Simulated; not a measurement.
Cost and result up the ladder for InMe3 (C3H9In) (13 atoms). The state is a singlet with charge 0. Geometry: PBE-D4/def2-SVP.

| atom | x (Å) | y (Å) | z (Å) |
| --- | --- | --- | --- |
| C1 | -1.0795 | -1.3234 | 1.3764 |
| C2 | 1.6761 | 1.2121 | 0.7322 |
| C3 | -0.5922 | 0.1064 | -2.1104 |
| In4 | 0.0042 | -0.0043 | -0.0019 |
| H5 | -1.8608 | -1.9123 | 0.8587 |
| H6 | -1.5574 | -0.7163 | 2.1726 |
| H7 | -0.3696 | -2.0190 | 1.8686 |
| H8 | 1.4281 | 2.2880 | 0.6226 |
| H9 | 2.5822 | 1.0152 | 0.1239 |
| H10 | 1.9034 | 1.0051 | 1.7956 |
| H11 | 0.0666 | 0.7785 | -2.6931 |
| H12 | -1.6356 | 0.4763 | -2.1827 |
| H13 | -0.5655 | -0.9061 | -2.5624 |

The program on 2 threads of Intel Xeon Platinum 8488C on a shared host. Times are rough, and most runs start from the orbitals of an earlier one. CAM-B3LYP-D4/def2-TZVP serves as the yardstick here, not as an exact answer. Differences are given only for rows in sets of like size (and for xTB, whose basis is part of the method), since another set adds its own error. Binding counts from free atoms at the same level (C triplet, In doublet, H doublet; other spins of the atoms weren't run), without zero-point energy or a counterpoise term.

In the def2 sets In takes a core potential; there is no spin–orbit coupling. Correlated methods freeze 7 core orbitals; core or outer-core shells of In are correlated, in sets that lack core-valence functions. The rows differ in basis, and correlated rows in double-zeta sets carry the largest basis error.

Correlated methods converge slowly with the basis, most of all in double-zeta sets.

```json
{"level": "PBE-D4/def2-SVP", "functions": "113", "binding energy per atom (eV)": "3.61", "difference from CAM-B3LYP-D4/def2-TZVP (eV)": "–"}
{"level": "PBE0-D4/def2-TZVP", "functions": "197", "binding energy per atom (eV)": "3.58", "difference from CAM-B3LYP-D4/def2-TZVP (eV)": "-0.01"}
{"level": "CAM-B3LYP-D4/def2-TZVP", "functions": "197", "binding energy per atom (eV)": "3.58", "difference from CAM-B3LYP-D4/def2-TZVP (eV)": "0.00"}
{"level": "BLYP-D4/def2-TZVP", "functions": "197", "binding energy per atom (eV)": "3.54", "difference from CAM-B3LYP-D4/def2-TZVP (eV)": "-0.04"}
{"level": "PBE-D4/def2-TZVP (with forces)", "functions": "197", "binding energy per atom (eV)": "3.61", "difference from CAM-B3LYP-D4/def2-TZVP (eV)": "0.03"}
{"level": "MP2/def2-TZVP", "functions": "197", "binding energy per atom (eV)": "3.46", "difference from CAM-B3LYP-D4/def2-TZVP (eV)": "-0.12"}
{"level": "r2SCAN-D4/def2-TZVP", "functions": "197", "binding energy per atom (eV)": "3.58", "difference from CAM-B3LYP-D4/def2-TZVP (eV)": "-0.01"}
{"level": "PBE0-D4/def2-SVP", "functions": "113", "binding energy per atom (eV)": "3.59", "difference from CAM-B3LYP-D4/def2-TZVP (eV)": "–"}
{"level": "CCSD(T)/def2-SVP", "functions": "113", "binding energy per atom (eV)": "3.42", "difference from CAM-B3LYP-D4/def2-TZVP (eV)": "–"}
```

(1) Estimate how long each takes.

## Answers

(1) PBE-D4/def2-SVP 1.1 s; PBE0-D4/def2-SVP 1.5 s; BLYP-D4/def2-TZVP 2.3 s; PBE-D4/def2-TZVP (with forces) 2.6 s; PBE0-D4/def2-TZVP 3 s; CAM-B3LYP-D4/def2-TZVP 3.3 s; r2SCAN-D4/def2-TZVP 3.4 s; MP2/def2-TZVP 4.1 s; CCSD(T)/def2-SVP 14 s. On shared hardware such times vary by a factor of up to 3.
